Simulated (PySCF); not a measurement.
Highest harmonic wavenumber (cm⁻¹) of eight compounds of closed-shell metals: PBE-D3(BJ) beside PBE0-D3(BJ), computed with PySCF for isolated molecules in the bases named; differences from unrounded values. The eight are the first of their class met in an unordered collection, after screening for sound electronic states; none was chosen by its value. Each level has its own optimised geometry.

```json
[
 {"molecule": "Al(Cl)(Br)(NH2) (AlBrClH2N), SMILES [Al]([Cl])([Br])[NH2]", "basis": "def2-SVP", "PBE0-D3(BJ)": "3719", "PBE-D3(BJ)": "?", "difference": "?"},
 {"molecule": "Al(All)(F)(OH) (C3H6AlFO), SMILES [CH2](C=C)[Al]([F])[OH]", "basis": "def2-SVP", "PBE0-D3(BJ)": "3986", "PBE-D3(BJ)": "3810", "difference": "-176"},
 {"molecule": "Al(OH)3(PH3) (AlH6O3P), SMILES P.[OH][Al]([OH])[OH] (of its parts, which are bonded in the computed structure), neutral, multiplicity 1", "basis": "def2-SVP", "PBE0-D3(BJ)": "3980", "PBE-D3(BJ)": "?", "difference": "?"},
 {"molecule": "Al(Me)(vinyl)(OH) (C3H7AlO), SMILES C=[CH][Al]([CH3])[OH]", "basis": "def2-SVP", "PBE0-D3(BJ)": "3991", "PBE-D3(BJ)": "3812", "difference": "-179"},
 {"molecule": "GaF₂Br, SMILES [F][Ga]([F])[Br]", "basis": "def2-SVP", "PBE0-D3(BJ)": "760", "PBE-D3(BJ)": "726", "difference": "-35"},
 {"molecule": "Al(H)(Me)(OEt) (C₃H₉AlO), SMILES [AlH]([CH3])[O]CC", "basis": "def2-SVP", "PBE0-D3(BJ)": "3164", "PBE-D3(BJ)": "3079", "difference": "-85"},
 {"molecule": "Ga(NH2)3 (GaH6N3), SMILES [NH2][Ga]([NH2])[NH2]", "basis": "def2-SVP", "PBE0-D3(BJ)": "3727", "PBE-D3(BJ)": "?", "difference": "?"},
 {"molecule": "C2H6AlFO2, SMILES [O](C)[Al]([F])[O]C", "basis": "def2-SVP", "PBE0-D3(BJ)": "3102", "PBE-D3(BJ)": "2998", "difference": "-103"}
]
```

### Question
Fill in the missing entries. (Estimate from the structure and the level; the computed values follow.)

### Answer

- Ga(NH2)3 (GaH6N3), SMILES [NH2][Ga]([NH2])[NH2], PBE-D3(BJ): 3579
- Ga(NH2)3 (GaH6N3), SMILES [NH2][Ga]([NH2])[NH2], difference: -148
- Al(OH)3(PH3) (AlH6O3P), SMILES P.[OH][Al]([OH])[OH] (of its parts, which are bonded in the computed structure), neutral, multiplicity 1, PBE-D3(BJ): 3805
- Al(OH)3(PH3) (AlH6O3P), SMILES P.[OH][Al]([OH])[OH] (of its parts, which are bonded in the computed structure), neutral, multiplicity 1, difference: -174
- Al(Cl)(Br)(NH2) (AlBrClH2N), SMILES [Al]([Cl])([Br])[NH2], PBE-D3(BJ): 3605
- Al(Cl)(Br)(NH2) (AlBrClH2N), SMILES [Al]([Cl])([Br])[NH2], difference: -114

PBE-D3(BJ) lies below PBE0-D3(BJ) in 8 and above it in 0 of the eight; the mean signed difference is -127 and the largest -179 cm⁻¹.
